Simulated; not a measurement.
`CC1=[N+](C)[Zn-]([CH3])[N]1C` + `FC(F)(F)[SeH]` → `[CH3][Zn][Se]C(F)(F)F` + `C/N=C(\C)NC`  (ligand exchange at a Zn–N bond)

Computed with an electronic-structure code on PBE0-D4/def2-TZVP structures; ΔE is electronic, products minus reactants. CBS: MP2 limit from def2 TZ/QZ plus the TZ coupled-cluster correction, frozen cores. DFT in def2-TZVPP. For Se outer-core shells are correlated without core-valence functions, which leaves a few kJ/mol of doubt a bond. Scalar relativity is left out up to krypton. Each species was taken in one conformer, which may not be the lowest.

CCSD(T)/CBS gives -47.7 kJ/mol.

Problem. Another level gave -47.5 kJ/mol. Which?
A. ωB97X-V/def2-TZVPP
B. LDA (SPW92)/def2-TZVPP
C. revPBE/def2-TZVPP
D. CAM-B3LYP/def2-TZVPP

Solution. A. ωB97X-V -47.5, CAM-B3LYP -52.4, LDA (SPW92) -40.5, revPBE -57.5 kJ/mol.

Largest T1 diagnostic among the species: 0.014.

Leaving LDA and LC-ωPBE aside and taking each functional with its dispersion term where it has one, the values, not all of them listed here, spread over 7.2 kJ/mol, from BHLYP-D4 to PBE-QIDH. LDA lies +13.8 kJ/mol from PBE without D4. The D4 term adds +6.3 kJ/mol with B3LYP and +3.8 kJ/mol with PBE0; it sums over pairs of atoms, weighted by their polarisabilities, and B3LYP, whose exchange is more repulsive, gets the larger term. In def2-TZVPP, CCSD(T) changes the Hartree–Fock value by +22.9 kJ/mol (the triples alone add +3.9 kJ/mol) and MP2 by +18.7 kJ/mol.

CCSD(T)/CBS has its own doubt, a few kJ/mol and more with outer-core shells, so smaller differences from it don't rank the levels.

B3LYP here is the variant with VWN-RPA as its local correlation; programs differ in this.

Wall times of runs on species here (6 to 20 atoms): LC-wPBE/def2-TZVPP single point (3 runs), 1.4 to 11 s each on 2 to 4 threads, plus one NVIDIA H100 GPU for one of the runs; CCSD(T)/def2-TZVPP single point (2 runs), 71 s to 5.8 min each on 4 threads. They ran on various AMD EPYC and Arm Neoverse processors (where recorded). Some hosts and some GPUs were shared with other jobs. The program was a development build.
